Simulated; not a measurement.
The nuclear charge of neutral francium is varied continuously with 87 electrons held in [Rn] 7s1. All-electron calculation, Dirac Kohn-Sham, PBEsol, spin-unpolarised, spherical densities, finite nucleus; Fermi nuclear charge, rms radius 5.6951 fm. Program: a radial shooting solver on a logarithmic mesh with Libxc functionals. By the Hellmann-Feynman theorem dE/dZ = E(electron-nucleus)/Z, the electronic potential at the nucleus (averaged over a nucleus of fixed radius).

| Z | E (hartree) | E(electron-nucleus)/Z (hartree) | HOMO | e(HOMO) (eV) | <r> HOMO (bohr) |
|---|---|---|---|---|---|
| 86.8 | -24169.8173 | -710.412 | 7s1/2 | -1.298 | 5.967 |
| 87 | -24312.1751 | -713.167 | 7s1/2 | -2.172 | 5.493 |
| 87.2 | -24455.0844 | -715.927 | 7s1/2 | -3.138 | 5.143 |
| 87.4 | -24598.5461 | -718.692 | 7s1/2 | -4.181 | 4.868 |
| 87.6 | -24742.5614 | -721.463 | 7s1/2 | -5.292 | 4.642 |
| 87.8 | -24887.1316 | -724.240 | 7s1/2 | -6.467 | 4.451 |
| 88 | -25032.2577 | -727.023 | 7s1/2 | -7.700 | 4.286 |

The central difference of E at Z = 87 is -713.168 hartree, to compare with the third column; the second derivative is -13.8 hartree.

Run times: 7 timed runs behind this needed 0.14 s of wall time each, on one thread (processor not recorded).
